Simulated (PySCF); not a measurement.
A PySCF script (with the pyscf-properties extension) for the NMR shieldings of SMILES C=CCO[C](=C)[GaH2], C$_{5}$H$_{9}$GaO, on a GFN2-xTB geometry:

```python
import basis_set_exchange as bse
import numpy as np
from pyscf import gto, dft
from pyscf.prop import nmr

atoms = """
C    -2.334384   -1.145609    0.273248
C    -2.161380    0.145950    0.071477
C    -0.832190    0.837831    0.044843
O     0.221772   -0.095189    0.185166
C     1.530703    0.343494    0.212926
C     1.957867    1.596387    0.155444
Ga    2.091962   -1.562372    0.429717
H    -1.498774   -1.808427    0.432461
H    -3.315077   -1.588307    0.284851
H    -3.000363    0.810969   -0.086941
H    -0.718604    1.381932   -0.905026
H    -0.786020    1.571124    0.865342
H     1.313694    2.460807    0.076758
H     3.017514    1.790386    0.185928
H     1.008708   -2.631672    0.073846
H     3.496975   -2.098359    0.956033
"""
names = dict.fromkeys(["C", "O", "Ga", "H"], "pcSseg-1")
basis = {el: gto.basis.parse(bse.get_basis(n, elements=[el], fmt="nwchem")) for el, n in names.items()}
mol = gto.M(atom=atoms, basis=basis, charge=0, verbose=0)
mf = dft.RKS(mol, xc="PBE0")
mf.grids.level = 2
mf.grids.alignment = dft.numint.BLKSIZE   # the property module wants whole blocks of grid points
mf.conv_tol = 1e-9
mf.kernel()

calc = nmr.RKS(mf)   # GIAO
C = mf.mo_coeff
Co = C[:, mf.mo_occ > 0]
resp = mf.gen_response(singlet=True, hermi=2)
def vind(x):   # induced exchange potential for any number of trial vectors
    d = np.einsum("pi,xij,qj->xpq", C, 2 * x.reshape(-1, C.shape[1], Co.shape[1]), Co, optimize=True)
    return np.einsum("xpq,pi,qj->xij", resp(d - d.transpose(0, 2, 1)), C, Co, optimize=True).ravel()
mo1, _ = nmr.rhf.solve_mo1(calc, with_cphf=vind)
sigma = calc.kernel(mo1)
for i, s in enumerate(sigma):   # ppm
    w = np.linalg.eigvalsh((s + s.T) / 2)
    print("%2d %-2s iso %8.1f  s11 %8.1f  s22 %8.1f  s33 %8.1f" % (i, mol.atom_pure_symbol(i), w.mean(), *w))
```

**Question.** What does it print?

**Answer.** 
```
 0 C  iso     65.4  s11    -49.2  s22     68.7  s33    176.6
 1 C  iso     46.8  s11    -72.1  s22     61.5  s33    151.0
 2 C  iso    117.9  s11     97.1  s22    108.2  s33    148.3
 3 O  iso    170.9  s11     58.5  s22    186.6  s33    267.8
 4 C  iso      4.2  s11   -100.3  s22     14.1  s33     99.0
 5 C  iso     91.3  s11     -4.2  s22    108.6  s33    169.5
 6 Ga iso   1216.5  s11    996.3  s22   1222.1  s33   1431.0
 7 H  iso     25.6  s11     22.9  s22     24.3  s33     29.5
 8 H  iso     26.1  s11     23.9  s22     25.3  s33     29.1
 9 H  iso     25.5  s11     23.9  s22     25.2  s33     27.6
10 H  iso     27.5  s11     23.5  s22     27.0  s33     31.9
11 H  iso     27.3  s11     23.2  s22     27.2  s33     31.5
12 H  iso     26.7  s11     24.0  s22     24.6  s33     31.5
13 H  iso     26.8  s11     24.8  s22     25.6  s33     29.9
14 H  iso     25.1  s11     19.6  s22     22.4  s33     33.3
15 H  iso     25.0  s11     19.8  s22     20.6  s33     34.5
```

These numbers come from an equivalent density-fitted implementation of the same equations, which agrees with the script to about 0.01 ppm for H and up to a few tenths of a ppm for heavy atoms, so last digits may differ.

Relativistic effects, spin–orbit coupling among them, are left out; they matter for Ga and for the light atoms bonded to it.

Size and cost of the density-fitted run: 188 basis functions, 42 s wall time on 1 thread of an Arm Neoverse V1, shared host; peak memory 0.98 GiB.
